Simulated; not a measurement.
A made-up structure of CH$_{3}$BSSi, singlet:

```xyz
7
angstrom
B -0.5769 0.4468 0.0111
Si 1.3999 1.1562 1.3438
C 0.8879 -0.2052 0.5478
S -0.0125 -1.4550 -0.1497
H -0.6060 0.9620 -1.0697
H 2.2567 2.1859 1.8150
H 0.4201 -1.4198 -1.4362
```

It is relaxed with PBE-D4/def2-SVP and then PBE0-D4/def2-TZVP. Atoms count as bonded within 1.22 times the sum of their covalent radii (H–H: 0.88 Å). The end point is not checked to be a true minimum.

Q: Does its bonding change? (Judge from chemistry; the calculation decides.)

A: The calculation gives: Yes. Formed: B1–Si2; broken: B1–S4.

Where it ends: The first stage lowers the energy by 5.27 eV in 14 steps. It ends as CH₃BSSi ([SH][C]1[BH][SiH]1):
B1  (-0.129, 1.057, -0.265)
Si2  (1.117, 1.365, 1.086)
C3  (0.704, -0.090, 0.216)
S4  (0.936, -1.753, -0.068)
H5  (-0.982, 1.370, -1.027)
H6  (2.100, 1.653, 2.165)
H7  (0.023, -1.932, -1.043)
(Å)

Labels in which every atom is bracketed show which atoms are joined, not bond orders.

For scale, one of the runs: PBE0-D4/def2-TZVP relaxation, 154 basis functions, launched by `dft run in.yaml --threads 2 --pin off --events-out ev --progress --plain --max-ram 4352MiB`. Hardware: 2 CPU threads of an Arm Neoverse V2, shared host. Wall time about 27 s.
